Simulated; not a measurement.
Values are calculated unless marked as measured or tabulated.
Species: Xe29+. Configuration: [Ar] 3d7.

Code: a radial shooting solver on a logarithmic mesh with Libxc functionals. Model: scalar-relativistic Kohn-Sham, LDA (Slater exchange, Perdew-Wang correlation), spin-unpolarised, spherical densities, finite nucleus; Fermi nuclear charge, rms radius 4.7859 fm.

Energy parts (hartree):
total: -6936.35556
kinetic: 7315.33771
electron-nucleus: -15667.27654
Hartree: 1555.98495
exchange-correlation: -140.40168

Orbitals (lengths in bohr, moments of r in powers of bohr; r(90%) holds 90 % of the orbital's charge):
| orbital | occ. | eigenvalue (hartree) | r(90%) |
|---|---|---|---|
| 1s | 2 | -1305.039 | 0.0480 |
| 2s | 2 | -238.7036 | 0.176 |
| 2p | 6 | -218.8627 | 0.162 |
| 3s | 2 | -78.10337 | 0.431 |
| 3p | 6 | -71.70446 | 0.432 |
| 3d | 7 | -62.76085 | 0.405 |
| 4s | 0 | -37.54477 | 0.832 |
| 4p | 0 | -35.08126 | 0.852 |

The highest occupied level is 3d at -1707.8 eV. The electron density at the nucleus is 2.788e+05 e/bohr^3 (large components only). Summed over all electrons, <r^2> = 1.448 bohr^2, which gives a Langevin (diamagnetic) susceptibility term of -1.15 x 10^-6 cm^3/mol. The density falls to 0.001 e/bohr^3 at r = 0.91 bohr.

Timing: the run behind this took 0.1 s (wall time) on one thread of Arm Neoverse N1. The host was shared, so the time is rough.
